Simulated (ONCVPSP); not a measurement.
# Building the ONCV potential for Th (PBE, scalar-relativistic).

thorium, optimised norm-conserving Vanderbilt (ONCV), made with ONCVPSP 4.0.1 (PBE, scalar-relativistic). Core [Xe] 4f14 5d10, reference 6s2 6p6 6d2 7s1 (charge +1). Waves: 6s+7s: rc 2.70 bohr, ncon 4, nbas 7, qcut 4.4 1/bohr, 2 projectors; 6p: rc 2.10 bohr, ncon 3, nbas 8, qcut 4.4 1/bohr, 2 projectors, debl 1.8 Ha; 6d: rc 2.60 bohr, ncon 4, nbas 9, qcut 3.3 1/bohr, 2 projectors, debl 3.7 Ha; f scattering state at 0.2 Ha: rc 2.90 bohr, ncon 4, nbas 8, qcut 4.3 1/bohr, 3 projectors, debl 2.5 Ha. Local part: polynomial inside 2.05 bohr (lpopt 5, dvloc0 -1 Ha). Core correction: Teter function, fcfact 4.75, rcfact 1.4.

In the f channel the program set the typed energies aside and used -0.360, 2.140, 4.640 Ha.

(1) Estimate the cutoffs (Ha) at which the residual kinetic energy of the hardest occupied pseudo-wave falls to 1 and 0.1 mHa per electron.

(2) What does a ghost test show?

(3) Which valence shell sets the plane-wave cutoff?

(4) Tests: 6s2 6p6 6d2 7s2; 6s2 6p6 6d2 7s0; 6s2 6p6 6d1 7s0; 6s2 6p6 6d3 7s0. Which has the largest error in its energy relative to the reference configuration, and how large is it?

## Answers

(1) 8.8 Ha and 36 Ha. The cutoffs count occupied waves only; projector 3 of the f channel, the hardest unoccupied one, needs 45 Ha at the loose tolerance.

(2) No bound ghost flagged; GHOST(+) flagged for p at 114.6 eV.

(3) 6p: 9 Ha for 1 mHa per electron, against 7 Ha for 7s.

(4) 6s2 6p6 6d3 7s0, with -16 meV (all-electron minus pseudo) on +0.91 eV.

The ONCVPSP run behind this took 5 s of wall time on one thread (processor not recorded).
